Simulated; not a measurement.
C$_{2}$H$_{9}$AlAsF, SMILES `[CH3][Al-]([CH3])([F])[AsH3+]`. The species carries charge 0 and has multiplicity 1.

```xyz
14

C    -0.097    2.046    0.179
Al   -0.123    0.329   -0.759
C     1.506   -0.640   -1.245
F    -1.480    0.014   -1.692
As   -1.049   -1.276    1.226
H     0.593    2.041    1.029
H     0.237    2.845   -0.492
H    -1.084    2.336    0.550
H     1.302   -1.664   -1.572
H     2.220   -0.687   -0.417
H     2.018   -0.138   -2.074
H    -1.339   -2.722    0.905
H    -2.389   -0.958    1.841
H    -0.316   -1.527    2.522
```

(1) List the harmonic frequencies (cm⁻¹, unscaled) at PBE0-D4/def2-TZVP. (An estimate is asked.)

(2) Is this a minimum?

(3) Give the ideal-gas thermochemistry at 298.15 K and 1 bar (rigid rotor, harmonic oscillator; point group Cs, symmetry number 1).

Answers

(1) Computed: 59, 69, 72, 100, 106, 126, 154, 198, 216, 273, 284, 545, 592, 614, 679, 695, 709, 814, 903, 1010, 1010, 1218, 1219, 1440, 1442, 1446, 1451, 2274, 2293, 2297, 3030, 3031, 3103, 3105, 3118, 3118.

(2) Yes, all 36 modes are real.

(3) Zero-point energy 256.1 kJ/mol; H(298) − E = 287.7 kJ/mol; entropy 440.4 J/(mol·K), of which translation 171.7, rotation 120.4, vibration 148.3; G(298) − E = 156.4 kJ/mol. Modes under 100 cm⁻¹ are hindered rotations or soft bends, so the harmonic entropy is rough.

Wall-clock times of runs on this molecule (14 atoms): PBE0-D4/def2-TZVP vibrational analysis, 2.3 min; PBE0-D4/def2-TZVP relaxation, 2.5 min. They ran on one NVIDIA H100 GPU, with 2 threads (processor not recorded). Some GPUs were shared, so the times are rough. The program was a development build.
